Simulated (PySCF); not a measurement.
**Spinor energies of Md⁸⁷⁺ (mendelevium, charge +87)**

Start: [Ne] 3s2 3p2; 3p1/2 filled at m_j = -1/2, +1/2. Calculated with PySCF 2.14 in an uncontracted even-tempered set (17 s from 39 bohr⁻², ratio 2.4; 15 p from 51 bohr⁻², ratio 2.4; 4 d from 170 bohr⁻², ratio 2.6; 4 f from 250 bohr⁻², ratio 2.6): generalised Hartree-Fock with the X2C-1e Hamiltonian and a Gaussian nucleus; one run each with spin-orbit coupling (SO) switched off, then screened by Boettger's factors.

```tsv
spinor shell	electrons	ε, spin-free (eV)	ε, screened SO (eV)	weight of nominal j (screened SO)	rms radius, screened SO (bohr)
1s1/2	2	-155540.8	-155353.5	1.000	0.0131
2s1/2	2	-37197.9	-37126.2	1.000	0.0528
2p1/2	2	-31567.4	-36288.8	1.000	0.0437
2p3/2	4	-31567.4	-29982.2	1.000	0.0541
3s1/2	2	-14898.7	-14873.2	1.000	0.129
3p1/2	2	-13335.6	-14586.4	1.000	0.121
```

| quantity | spin-free | screened SO |
| --- | --- | --- |
| E (hartree) | -24675.81690 | -24896.80969 |
| M_J | 0 | 0 |
| ⟨J²⟩ | 2.000 | 0.000 |
| ⟨L²⟩ | 2.000 | 1.404 |
| ⟨S²⟩ | 2.000 | 1.404 |

Breit and QED terms are absent; they matter most for the inner s and p1/2 levels.

Densities and radii are taken from the X2C orbitals without a picture-change correction, which distorts them close to the nucleus.

Without spin-orbit coupling the j labels of p, d and f shells carry no meaning; the spin-free column gives the mean over the occupied spinors of each nl shell.

Cost: of two timed runs behind this, the shorter needed 5.6 s of wall time and the longer 11 s, on one thread of Arm Neoverse N1. The hosts were shared, so the times are rough. Work shared with other runs, such as the integrals, isn't counted.
